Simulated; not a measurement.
Conformers of C₂H₁₀Si₂ (`[SiH3]CC[SiH3]`), each relaxed with PBE0-D4/def2-TZVP. CBS adds the triple-zeta coupled-cluster correction to the MP2 limit.

Not all of them had a frequency check.

Conformer A:

```xyz
14

Si   -2.264   -0.287    0.159
C    -0.504    0.264    0.514
C     0.503   -0.257   -0.519
Si    2.265    0.283   -0.156
H    -2.339   -1.774    0.159
H    -3.214    0.238    1.177
H    -2.686    0.199   -1.184
H    -0.233   -0.074    1.521
H    -0.484    1.359    0.552
H     0.235    0.086   -1.524
H     0.479   -1.352   -0.561
H     2.681   -0.214    1.184
H     2.348    1.770   -0.147
H     3.215   -0.242   -1.175
```

Conformer B:

Cartesian coordinates in Å:
```
Si 0.736 -1.761 0.214
C 0.303 -0.154 1.090
C 0.251 1.095 0.204
Si -1.112 1.122 -1.092
H -0.358 -2.203 -0.692
H 0.973 -2.832 1.219
H 1.971 -1.583 -0.599
H -0.654 -0.301 1.603
H 1.047 -0.019 1.885
H 1.206 1.238 -0.314
H 0.114 1.989 0.824
H -1.178 2.468 -1.722
H -2.426 0.824 -0.458
H -0.871 0.117 -2.161
```

(1) Which is lowest in electronic energy at CCSD(T)/CBS (frozen core, def2 sets), and by how much? (An estimate is asked.)

(2) Give the energies relative to A (kJ/mol) with ωB97X-V/def2-TZVPP, ωB97M-V/def2-TZVPP, B2PLYP/def2-TZVPP, PBE0/def2-TZVPP, MP2/def2-TZVPP, HF/def2-QZVPP, HF/CBS(def2). (Best estimate.)

Results:

(1) Computed: A; B lies 4.4 kJ/mol higher.

(2) Computed: 
```
             level    B
ωB97X-V/def2-TZVPP  3.7
ωB97M-V/def2-TZVPP  3.7
 B2PLYP/def2-TZVPP  5.7
   PBE0/def2-TZVPP  5.1
    MP2/def2-TZVPP  4.9
     HF/def2-QZVPP  7.1
      HF/CBS(def2)  7.1
```

Wall-clock times of runs on species here (14 atoms): B97M-V/def2-TZVPP single point, 3.7 s; PBE0-D4/def2-TZVP vibrational analysis, 93 s. They ran on one NVIDIA H100 GPU, with 2 threads of AMD EPYC 7R13. The hosts and some GPUs were shared, so the times are rough. The program was a development build.
